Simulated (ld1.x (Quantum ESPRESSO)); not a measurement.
**gallium (Ga): PAW pseudisation with LDA (PZ), scalar-relativistic reference atom.**

Ga, PAW, made with ld1.x (Quantum ESPRESSO) 7.5 (LDA (PZ), scalar-relativistic). Core [Ne], reference 3s2 3p6 3d10 4s1.5 4p0 (charge +1.5). Waves: 3s (bound): rcut 1.05, rcutus 1.20 bohr; 4s (bound): rcut 1.05, rcutus 1.20 bohr; 3p (bound): rcut 0.95, rcutus 1.05 bohr; 4p (bound, empty): rcut 0.95, rcutus 1.05 bohr; 3d (bound): rcut 1.05, rcutus 1.40 bohr; 3d channel at -0.6 Ry: rcut 1.05, rcutus 1.40 bohr. Local part: all-electron potential smoothed inside 1.15 bohr (lloc = -1). Core correction: Bessel-smoothed model core, default radius (core density twice the valence density). Augmentation charge: BG, radius 0.95 bohr.

(1) Is the overlap operator S = 1 + Σ q|β⟩⟨β| positive definite (Bessel basis up to 400 Ry)?

Answers

(1) No: its lowest eigenvalue is -0.085, in the s channel, so the generalised eigenproblem breaks down once the basis is large enough.

Its largest configuration-test error is +13 meV (3s2 3p6 3d10 4s0 4p3). 1 of 9 tests not solved or not reliable. Not counted: 3s2 3p6 3d9 4s0 4p0 (solver errors, printed error -4902 eV).

The ghost test of this file was not conclusive. Its overlap operator is not positive definite in a basis up to 400 Ry (lowest eigenvalue s -0.08), so the file is unfit for use: the generalised eigenproblem breaks down once the basis is large enough, and its test numbers describe a broken file.

Time and hardware: the calculation behind this took 3.3 s (wall time) on one thread (processor not recorded).
